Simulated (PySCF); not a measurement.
Calculation: PBE-D3(BJ)/def2-TZVP // B3LYP-D3(BJ)/def2-SVP (PySCF 2.14.0). Gas-phase values, no solvent. One relaxed conformer stands for a flexible species; it need not be the lowest. 

Reference species (SMILES): `c1cnccc1B` (neutral, multiplicity 1).

- LUMO: -3.47 eV
- HOMO: -6.09 eV

Changed species: `Bc1ccccn1`.

What does the change do to the LUMO and HOMO?

the LUMO rises by 0.24 eV, to -3.23 eV; the HOMO goes up by 0.26 eV, to -5.83 eV.
